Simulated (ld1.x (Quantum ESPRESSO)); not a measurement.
**Pseudopotential generation for Lr (Z = 103): TM, LDA (PZ), scalar-relativistic.**

Lr (Z = 103), norm-conserving Troullier–Martins (Kleinman–Bylander form), made with ld1.x (Quantum ESPRESSO) 7.5 (LDA (PZ), scalar-relativistic). Core [Xe] 4f14 5d10 5f14, reference 6s2 6p6 6d1 7s2 7p0. Waves: 6s (bound): rc 2.10 bohr; 6p (bound): rc 2.30 bohr; 6d (bound): rc 2.90 bohr. Local part: all-electron potential smoothed inside 1.80 bohr (lloc = -2). Core correction: none.

Occupied shells without a wave of their own: 7s. They enter only through the test configuration that unscreens the potential.

All-electron outer shells of the reference configuration (LDA (PZ), scalar-relativistic, ld1.x):

| shell | level (eV) | outermost node (bohr) | outermost maximum (bohr) |
| --- | --- | --- | --- |
| 5d | -157.87 | 0.36 | 0.64 |
| 6s | -71.22 | 0.62 | 1.07 |
| 6p | -29.95 | 0.72 | 1.32 |
| 5f | -11.75 | 0.35 | 0.76 |
| 7s | -5.38 | 1.40 | 2.87 |
| 6d | -1.47 | 0.86 | 2.12 |
| 7p | -1.17 | 1.86 | 4.55 |

Does the generator finish with these settings?

No. ld1.x (Quantum ESPRESSO) 7.5 stopped with "run_pseudo: Errors in PS-KS equation": the pseudo-atom solver did not find the valence states with the expected number of nodes, which is the usual sign of a ghost state. Before that it printed "Warning: n=2, l=0 expected 1 nodes, found 2".

The run behind this lasted 1.1 s of wall time on one thread (processor not recorded).
